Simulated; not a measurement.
Reactions of Cl₂Sn, SMILES `[Cl][Sn][Cl]`.

Calculated with an electronic-structure code (gas phase, PBE0-D4/def2-TZVP geometries, no zero-point term in ΔE). CCSD(T)/CBS adds triple-zeta CCSD(T) − MP2 to the extrapolated MP2 energy (def2 sets, frozen cores). This one scheme is used for every species. Functionals use def2-TZVPP. def2 core potentials past Kr. For Ge, Se, Sn outer-core shells are correlated without core-valence functions, which leaves a few kJ/mol of doubt a bond. Scalar relativity is left out up to krypton. Each species was taken in one conformer, which may not be the lowest.

| reaction | r2SCAN-D4 (eV) | ωB97M-V (eV) | CCSD(T)/CBS(def2) (eV) |
| --- | --- | --- | --- |
| `[Cl][Sn][Cl]` + `CS[Si](F)(F)Cl` → `C[S][Sn][Cl]` + `F[Si](F)(Cl)Cl` | -0.01 | 0.04 | -0.01 |
| `[Cl][Sn][Cl]` + `OCC(F)[SiH3]` → `[OH][Sn][Cl]` + `FC([SiH3])CCl` | 0.57 | 0.59 | 0.51 |
| `[Cl][Sn][Cl]` + `[CH3][GeH]([F])[SeH]` → `[F][Sn][Cl]` + `[CH3][GeH]([Cl])[SeH]` | 0.15 | 0.14 | 0.14 |
| `[Cl][Sn][Cl]` + `BN(C)C` → `C[N](C)[Sn][Cl]` + `BCl` | 1.50 | 1.55 | 1.45 |

Largest T1 diagnostic: 0.017, for `C[N](C)[Sn][Cl]`.

Wall-clock times of runs on species here: CCSD(T)/def2-TZVPP single point (13 runs), 1.1 s to 5.6 min each. They ran on 2 to 4 threads of various AMD EPYC and Arm Neoverse processors (where recorded), plus one NVIDIA H100 GPU for 2 of the runs. Some shared hosts and GPUs; development build.
